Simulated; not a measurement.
The numbers below are computed, except where a source is named.
All-electron atom: Kr+ in [Ar] 3d10 4s2 4p(up 2.5, down 2.5) (fractional occupations, a model configuration).

Code: a radial shooting solver on a logarithmic mesh with Libxc functionals. Model: scalar-relativistic Kohn-Sham, PBE, spin-polarised, spherical densities, finite nucleus; Fermi nuclear charge, rms radius 4.1884 fm.

Energy parts (eV):
total: -75912.049
kinetic: 77648.297
electron-nucleus: -182696.901
Hartree: 31751.795
exchange-correlation: -2615.239

Orbitals (lengths in bohr, moments of r in powers of bohr):
orbital	occ.	eigenvalue (eV)	<r^2>
1s	2	-14170.45	0.002318
2s	2	-1876.437	0.03971
2p	6	-1660.473	0.03137
3s	2	-275.8784	0.3232
3p	6	-207.1020	0.3418
3d	10	-93.3002	0.3801
4s	2	-33.9813	2.697
4p	5	-19.5486	3.872

The highest occupied level is 4p at -19.549 eV. Summed over all electrons, <r^2> = 31.53 bohr^2, which gives a Langevin (diamagnetic) susceptibility term of -25 x 10^-6 cm^3/mol. The density falls to 0.001 e/bohr^3 at r = 3.73 bohr. The electron density at the nucleus is 5.014e+04 e/bohr^3 (large components only).

Timing: the calculation behind this needed 0.21 s of wall time on one thread (processor not recorded).
